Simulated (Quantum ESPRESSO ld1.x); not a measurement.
The numbers below are computed, except where a source is named.
All-electron atom: Np76+ in [Ne] 3s2 3p5.

Code: ld1.x of Quantum ESPRESSO 7.5. Model: Dirac Kohn-Sham, LDA (Slater exchange, Perdew-Zunger correlation), spin-unpolarised, spherical densities, point nucleus; open shells are shared between the two j in proportion to 2j + 1.

Energy parts (Ry):
| part | energy |
|---|---|
| total | -43111.55 |
| kinetic | 55990.92 |
| electron-nucleus | -102437.81 |
| Hartree | 3783.31 |
| exchange-correlation | -447.98 |

Orbitals (lengths in bohr, moments of r in powers of bohr):
[
 {"orbital": "1s1/2", "occ.": "2", "eigenvalue (Ry)": "-9239.25", "<1/r>": "125.5", "<r^2>": "0.0002535"},
 {"orbital": "2s1/2", "occ.": "2", "eigenvalue (Ry)": "-2125.59", "<1/r>": "32.05", "<r^2>": "0.003666"},
 {"orbital": "2p1/2", "occ.": "2", "eigenvalue (Ry)": "-2072.88", "<1/r>": "31.86", "<r^2>": "0.002517"},
 {"orbital": "2p3/2", "occ.": "4", "eigenvalue (Ry)": "-1770.93", "<1/r>": "23.29", "<r^2>": "0.003631"},
 {"orbital": "3s1/2", "occ.": "2", "eigenvalue (Ry)": "-840.721", "<1/r>": "12.47", "<r^2>": "0.02137"},
 {"orbital": "3p1/2", "occ.": "1.66667", "eigenvalue (Ry)": "-821.126", "<1/r>": "12.35", "<r^2>": "0.01888"},
 {"orbital": "3p3/2", "occ.": "3.33333", "eigenvalue (Ry)": "-740.136", "<1/r>": "9.995", "<r^2>": "0.02352"}
]

The highest occupied level is 3p3/2 at -10070.1 eV. Summed over all electrons, <r^2> = 0.1800 bohr^2, which gives a Langevin (diamagnetic) susceptibility term of -0.143 x 10^-6 cm^3/mol. For comparison, the ionisation energy in NIST's Atomic Spectra Database is 10130 eV (theoretical). In exact Kohn-Sham theory the highest level is minus the ionisation energy; the functional's error, spin-orbit coupling or QED terms that a run lacks, the filling of open shells and the uncertainty of a tabulated value can all part the two. The density falls to 0.001 e/bohr^3 at r = 0.45 bohr.

Beside tabulated values, note that spin-unpolarised runs miss the spin-polarisation part of the exchange energy of open shells.

Run time: the calculation behind this took 0.78 s of wall time on one thread (processor not recorded).
